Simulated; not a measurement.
All-electron atom: the lawrencium ion Lr93+ in [Ne] (the NIST ground configuration). Calculated with a radial shooting solver on a logarithmic mesh with Libxc functionals: scalar-relativistic Kohn-Sham, LDA (Slater exchange, VWN5 correlation), spin-polarised, spherical densities, finite nucleus; Fermi nuclear charge, rms radius 5.95 fm (estimated from 0.836 A^(1/3) + 0.57 fm).

Normalised radial functions P(r) = r R(r), r in bohr:

r               2s      2p
0.0007065   1.3670  0.0361
0.0008493   1.5182  0.0481
0.001021    1.6784  0.0640
0.001227    1.8459  0.0851
0.001475    2.0172  0.1131
0.001787    2.1947  0.1520
0.002148    2.3565  0.2014
0.002582    2.5003  0.2664
0.003104    2.6136  0.3515
0.003731    2.6801  0.4622
0.004485    2.6801  0.6049
0.00539     2.5904  0.7872
0.006479    2.3858  1.0169
0.007788    2.0406  1.3016
0.009362    1.5335  1.6468
0.01125     0.8522  2.0540
0.01353     0.0017  2.5172
0.01639    -1.0323  3.0412
0.0197     -2.0966  3.5482
0.02368    -3.1298  4.0087
0.02846    -4.0007  4.3562
0.03421    -4.5697  4.5168
0.04113    -4.7240  4.4263
0.04943    -4.4196  4.0527
0.05942    -3.7142  3.4197
0.07142    -2.7673  2.6155
0.08585    -1.7945  1.7774
0.1032     -0.9890  1.0476
0.124      -0.4498  0.5203
0.1491     -0.1627  0.2103

2s: eigenvalue -40030 eV, 1 radial node at r = 0.0135 bohr, <r> = 0.0474 bohr, 90 % of the charge inside 0.0743 bohr. 2p: eigenvalue -33809 eV, 0 radial nodes, <r> = 0.0455 bohr, 90 % of the charge inside 0.0745 bohr.

The calculation behind this took 0.11 s on one thread (processor not recorded).
